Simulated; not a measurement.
CH7AlSiTe can be A, `C[Te][AlH][SiH3]`, or B, `[CH3][AlH][Te][SiH3]`.

Calculated with an electronic-structure code (gas phase, PBE0-D4/def2-TZVP geometries, no zero-point term in ΔE). CBS: MP2 limit from def2 TZ/QZ plus the TZ coupled-cluster correction, frozen cores. Functionals use def2-TZVPP. def2 core potentials past Kr. For Te outer-core shells are correlated without core-valence functions, which leaves a few kJ/mol of doubt a bond. Each species was taken in one conformer, which may not be the lowest.

A:

```xyz
11

C     1.8018    0.4975    1.2250
Te    0.0046    0.4344    2.4109
Al   -1.6418   -0.1458    0.6074
Si   -0.9339   -0.4480   -1.7208
H     2.4497   -0.3148    1.5445
H     1.5529    0.3897    0.1726
H     2.2825    1.4568    1.4004
H    -3.1451   -0.3014    1.0899
H     0.4999   -0.1102   -1.9473
H    -1.1277   -1.8644   -2.1460
H    -1.7428    0.4063   -2.6367
```

B:

Z-matrix (Å, degrees):
```
C
Al 1 1.948
H 1 1.095 2 109.8
H 1 1.095 2 109.9 3 117.0
H 1 1.091 2 114.3 3 -121.3
Te 2 2.532 1 122.7 3 117.6
H 2 1.585 1 122.5 3 -62.3
Si 6 2.494 2 93.5 1 0.2
H 8 1.484 6 107.1 2 179.7
H 8 1.485 6 111.2 2 60.4
H 8 1.485 6 111.2 2 -61.0
```

Which isomer does CCSD(T)/CBS put lower? Give the gap. (Best estimate.)

The calculation gave: B, by 93.8 kJ/mol.

Give E(B) − E(A) in kJ/mol with ωB97M-V, B2PLYP, HF/def2-TZVPP, MP2/def2-TZVPP, CCSD/def2-TZVPP, PBE-D4, PBE0-D4. (Estimate.)

The program gave: ωB97M-V -103.3, B2PLYP -94.7, HF/def2-TZVPP -101.3, MP2/def2-TZVPP -104.6, CCSD/def2-TZVPP -92.5, PBE-D4 -83.6, PBE0-D4 -91.2. None reverses the order clearly.

Largest T1 diagnostic: 0.012.

From PBE to PBE0 (25 % exact exchange), in def2-TZVPP and without D4, E(B) − E(A) moves by −7.7 kJ/mol.

Wall times of runs on species here (11 atoms): PBE-D4/def2-TZVPP single point (2 runs), 2.5 to 3.3 s each; PBE0-D4/def2-TZVPP single point (2 runs), 3.2 to 5.5 s each; wB97M-V/def2-TZVPP single point (2 runs), 12 to 18 s each; PBE0-D4/def2-TZVP relaxation (2 runs), 31 to 46 s each; CCSD(T)/def2-TZVPP single point (2 runs), 3.1 to 4.3 min each. They ran on 4 threads of Arm Neoverse V1 or Arm Neoverse V2. The hosts were shared, so the times are rough. The program was a development build.
